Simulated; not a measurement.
The gradient vanishes at this geometry of CH7Si2 (charge +1), reached from a start meant as [CH7Si2]+, here in pieces CH4Si + H3Si.

```xyz
10

Si     2.5996    -0.0005     0.0000
C      0.8745     0.0000     0.0000
Si    -2.6994     0.0004     0.0000
H      3.3607    -1.2562     0.0000
H      3.3614     1.2549     0.0000
H      0.3186     0.9277     0.0000
H      0.3181    -0.9273     0.0000
H     -4.1669     0.0003     0.0000
H     -1.9834    -1.2754     0.0000
H     -1.9834     1.2762     0.0000
```
Charge +1, spin multiplicity 1.

Task: Minimum or saddle, according to B3LYP (VWN5)/def2-TZVP, restricted?

Result: First-order saddle, 190i cm⁻¹. Modes (cm⁻¹): 190i, 46, 79, 100, 115, 177, 516, 546, 647, 666, 708, 872, 919, 934, 953, 968, 1405, 2288, 2294, 2330, 2359, 2378, 3152, 3255. The lowest imaginary mode moves mainly H8, H9, H10. Stepping along it and relaxing lowers the energy by 73.3 kcal/mol: it rearranges (formed Si1–Si3, Si1–H8, C2–Si3), and the point group is then C2v (minimum). The intended structure (bonds 2 C–H, 2 C–Si, 5 H–Si) lies 9.91 kcal/mol higher at this level. At the first point: Which piece holds the charge is not read from the run.
